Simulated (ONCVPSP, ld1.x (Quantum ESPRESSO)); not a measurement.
# Pseudopotentials across the periodic table

Generated with ld1.x 7.5 (TM, RRKJ, ultrasoft, PAW), atompaw 4.2 or ONCVPSP 4.0.1. The cutoff is in Ry: for ld1.x and atompaw files where the sum of valence levels is converged to 10 mRy in a Bessel basis, for ONCV files where the hardest occupied wave has 1 mHa per electron of residual kinetic energy. The error is the largest all-electron minus pseudo excitation energy over each file’s own four to seven test configurations (ionisations up to +4, promotions, holes and added fractions of an electron), all of which were solved. The labels leave out finer settings (local radius, basis sizes, second energies), which also bear on the numbers. Spin-polarised tests are not counted. The rows are a selection from randomly drawn settings: files with unsolved tests, undetermined cutoffs or missed reference levels are left out.

A true bound ghost makes a file unfit for plane-wave use even where its test errors are small: the radial tests pick states by their node count and pass the ghost by.

| element | potential | cutoff (Ry) | largest error (meV) | bound ghosts |
| --- | --- | --- | --- | --- |
| P | PAW, LDA (PZ), scalar-relativistic, rc 1.65/1.95 (sp), local smoothed, core correction yes, reference 3s2 3p3 | 15 | -162 | none |
| Co | ONCV, PBE, fully relativistic, rc 2.40/2.55/1.00 (spd), local smoothed, core correction yes, reference 3d7 4s2, qcut 2.7/3.4/13.7, projectors 1/2/3 | 162 | -460 | s |
| As | TM, Wu–Cohen, scalar-relativistic, rc 1.40/2.10/1.55 (spd), local s, core correction yes, reference 4s2 4p2 | 35 | -320 | d |
| Se | ONCV, LDA (Perdew-Wang 92), scalar-relativistic, rc 1.50/1.65 (sp), local smoothed, core correction yes, reference 4s2 4p2.5, qcut 3.8/4.7, projectors 2/2 | 102 | -7.8 | none |
| Br | ONCV, PBE, non-relativistic, rc 1.55/1.75/1.55 (spd), local smoothed, core correction yes, reference 4s1.75 4p5.25, qcut 4.4/5.7/6.7, projectors 2/3/1 | 33 | -7.8 | none |
| Sb | ONCV, PBE, fully relativistic, rc 2.00/2.50 (sp), local smoothed, core correction yes, reference 5s2 5p3, qcut 2.9/3.1, projectors 3/3 | 59 | -75 | s |
| Ho | ONCV, PBE, fully relativistic, rc 2.40/1.65/2.60 (spd), local smoothed, core correction yes, reference 5s2 5p6 5d1 6s0.5, qcut 4/4.1/6, projectors 2/1/2 | 88 | +53 | none |
| Fr | ONCV, LDA (Perdew-Zunger), scalar-relativistic, rc 2.65/2.95/2.90 (spd), local smoothed, core correction yes, reference 6s2 6p6 7s1, qcut 4.9/5.7/3, projectors 2/1/1 | 16 | -89 | none |

(1) Fill in the row for Ar: ONCV, PBE, fully relativistic, rc 1.05/1.45/1.60 (spd), local smoothed, core correction no, reference 3s2 3p6, qcut 4.9/6.2/5.5, projectors 2/3/1.

## Answers

(1) cutoff 113 Ry, largest error +41 meV, bound ghosts: none.

Cost: 9 timed runs behind this needed 2.5 to 8.7 s of wall time each (median 5.7 s), on one thread (processor not recorded).
